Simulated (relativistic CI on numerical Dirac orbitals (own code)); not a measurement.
**Cm³⁺ (5f7) in a crystal field**

Calculated by Dirac-Coulomb-Breit CI, KLI orbitals optimised for each configuration, model QED (radiative potential, 1s self-energy scaled to tabulated hydrogen-like ionisation energies), valence Slater integrals scaled by 0.8, one configuration in a parametric crystal field (own radial code).

Field parameters in Wybourne normalisation. The field is a parameter set, without covalency.

S is read from ⟨S²⟩ = S(S + 1).

Powder χT (cm³ K mol⁻¹) by Van Vleck's formula, with temperature-independent terms:

| Field | 2 K | 5 K | 10 K | 20 K | 50 K | 100 K | 200 K | 300 K |
| --- | --- | --- | --- | --- | --- | --- | --- | --- |
| D3d, B20 = 5100, B40 = 240, B43 = 4320, B60 = 290, B63 = 490, B66 = -930 cm⁻¹ | 5.74 | 5.85 | 6.04 | 6.38 | 6.96 | 7.24 | 7.33 | 7.35 |
| D3h, B20 = 1580, B40 = -530, B60 = -1280, B66 = 1670 cm⁻¹ | 5.93 | 6.29 | 6.74 | 7.13 | 7.33 | 7.36 | 7.37 | 7.37 |

Question: For D3d, B20 = 5100, B40 = 240, B43 = 4320, B60 = 290, B63 = 490, B66 = -930 cm⁻¹: what effective moment follows at 300 K?

Answer: μ_eff = √(8χT) = 7.67 μB. The LS value g√(J(J + 1)) of the free ion's ⁸S°7/2 level is 7.94 μB. The level holds only 80 % of that term, so intermediate coupling accounts for much of any difference.
